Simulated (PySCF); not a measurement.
Al(Cl)(H)(NCO) (CHAlClNO), SMILES [AlH]([N]=C=O)[Cl]. Atoms are numbered in the order given.

```xyz
6

Al    -0.8419     0.6528     0.0000
Cl     0.6148     2.1552     0.0000
H     -2.3667     1.0070     0.0000
N     -0.2895    -1.0258     0.0000
C      0.1237    -2.1550     0.0000
O      0.5180    -3.2526     0.0000
```

The structure is a stationary point at PBE0-D3(BJ)/def2-SVP. One conformer was computed; it need not be the lowest.

Calculation: r2SCAN/def2-TZVP in PySCF.

Atomic charges (e):

```json
[
 {"atom": "Al1", "IAO": "1.01", "Löwdin": "-0.11", "meta-Löwdin": "0.84"},
 {"atom": "Cl2", "IAO": "-0.35", "Löwdin": "[?]", "meta-Löwdin": "-0.32"},
 {"atom": "H3", "IAO": "-0.21", "Löwdin": "[?]", "meta-Löwdin": "-0.14"},
 {"atom": "N4", "IAO": "-0.62", "Löwdin": "0.05", "meta-Löwdin": "-0.53"},
 {"atom": "C5", "IAO": "0.54", "Löwdin": "[?]", "meta-Löwdin": "0.49"},
 {"atom": "O6", "IAO": "-0.35", "Löwdin": "0.20", "meta-Löwdin": "-0.34"}
]
```

**Question.** What belongs in the gaps? (Estimate from the structure and the level; the computed values follow.)

**Answer.** 
- Cl2, Löwdin: 0.30
- H3, Löwdin: -0.11
- C5, Löwdin: -0.33
